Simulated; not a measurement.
`C[SiH2]O[SiH2]F` + `CCS` → `CCS[SiH2]C` + `O[SiH2]F`  (ligand exchange at the Si–O bond)

Calculated with an electronic-structure code (gas phase, PBE0-D4/def2-TZVP geometries, no zero-point term in ΔE). CCSD(T)/CBS is the MP2 limit (def2-TZVPP, def2-QZVPP) plus CCSD(T) − MP2 in def2-TZVPP, frozen cores. Functionals use def2-TZVPP. B3LYP here is the variant with VWN-RPA as its local correlation; programs differ in this. Each species was taken in one conformer, which may not be the lowest.

```
             level  ΔE (kJ/mol)  difference from CCSD(T)/CBS
            PBE-D4         37.3                        -15.3
         r2SCAN-D4         49.6                         -3.0
           PBE0-D4         42.9                         -9.7
          B3LYP-D4         56.0                          3.4
           ωB97X-V         53.9                          1.3
           ωB97M-V         53.3                          0.7
            B2PLYP         58.3                          5.7
               PBE         40.0                        -12.6
            r2SCAN         50.2                         -2.4
              PBE0         45.2                         -7.4
             B3LYP         60.4                          7.8
     HF/def2-TZVPP         78.4                         25.8
    MP2/def2-TZVPP         50.7                         -1.9
SCS-MP2/def2-TZVPP         58.2                          5.6
   CCSD/def2-TZVPP         59.8                          7.2
CCSD(T)/def2-TZVPP         55.0                          2.4
     HF/def2-QZVPP         80.9                         28.3
    MP2/def2-QZVPP         50.1                         -2.5
SCS-MP2/def2-QZVPP         57.5                          4.9
      HF/CBS(def2)         81.2                         28.6
     MP2/CBS(def2)         48.3                         -4.3
    CCSD/CBS(def2)         57.4                          4.8
       CCSD(T)/CBS         52.6                            0
```

Largest T1 diagnostic among the species: 0.011.

From PBE to PBE0 (25 % exact exchange), in def2-TZVPP and without D4, ΔE moves by +5.2 kJ/mol. In def2-TZVPP, CCSD(T) changes the Hartree–Fock value by −23.4 kJ/mol (the triples alone add −4.8 kJ/mol) and MP2 changes it by −27.7 kJ/mol.

CCSD(T)/CBS has its own doubt, a few kJ/mol and more with outer-core shells, so smaller differences from it don't rank the levels.

Wall-clock times of runs on species here (6 to 15 atoms): PBE0-D4/def2-TZVPP single point (4 runs), 1.4 to 6 s each on 2 to 4 threads, plus one NVIDIA H100 GPU for one of the runs; r2SCAN-D4/def2-TZVPP single point (4 runs), 2.3 to 9.5 s each on 2 to 4 threads, plus one NVIDIA H100 GPU for one of the runs; MP2/def2-QZVPP single point (4 runs), 4.4 to 42 s each on 2 to 4 threads, plus one NVIDIA H100 GPU for one of the runs; PBE0-D4/def2-TZVP vibrational analysis (3 runs), 38 s to 4.7 min each on 2 to 4 threads. They ran on various AMD EPYC, Arm Neoverse and Intel Xeon processors (where recorded). Some hosts and some GPUs were shared with other jobs. The program was a development build.
